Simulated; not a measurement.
Reactions of FH3InNS, SMILES `[NH2][In]([F])[SH]`.

Gas-phase electronic energies from the program, PBE0-D4/def2-TZVP geometries. CCSD(T)/CBS adds triple-zeta CCSD(T) − MP2 to the extrapolated MP2 energy (def2 sets, frozen cores). This one scheme is used for every species. Elements past krypton have def2 core potentials. For Br, Ge, Hf, In outer-core shells are correlated without core-valence functions, which leaves a few kJ/mol of doubt a bond. Scalar relativity is left out up to krypton. Each species was taken in one conformer, which may not be the lowest.

Order these by ΔE at CCSD(T)/CBS, lowest first. (An estimate is asked.)
A. `[NH2][In]([F])[SH]` + `O[SiH2][SiH2]Br` → `[NH2][In]([F])[Br]` + `O[SiH2][SiH2]S`
B. `[NH2][In]([F])[SH]` + `CC[Si]OC` → `C[O][In]([NH2])[F]` + `CC[Si]S`
C. `[NH2][In]([F])[SH]` + H–F → `[F][In]([F])[SH]` + NH₃
D. `[NH2][In]([F])[SH]` + `[OH][Hf]([F])([Cl])[Br]` → `[OH][In]([F])[SH]` + `[NH2][Hf]([F])([Cl])[Br]`
E. `[NH2][In]([F])[SH]` + `[SH][GeH]` → `[F][In]([SH])[SH]` + `[NH2][GeH]`
F. `[NH2][In]([F])[SH]` + HBr → `[F][In]([SH])[Br]` + NH₃
G. `[NH2][In]([F])[SH]` + `[OH][InH][F]` → `[NH2][In]([F])[F]` + `[OH][InH][SH]`

F (-118.2 kJ/mol), E (-48.8 kJ/mol), C (-34.0 kJ/mol), A (-2.7 kJ/mol), G (+9.9 kJ/mol), D (+51.4 kJ/mol), B (+92.9 kJ/mol).

Largest T1 diagnostic: 0.017, for `[OH][InH][F]`.

Wall-clock times of runs on species here: PBE0-D4/def2-TZVP vibrational analysis (17 runs), 1.2 s to 6.8 min each. They ran on 2 to 4 threads of various AMD EPYC and Arm Neoverse processors (where recorded), plus one NVIDIA H100 GPU for one of the runs. Some shared hosts and GPUs; development build.
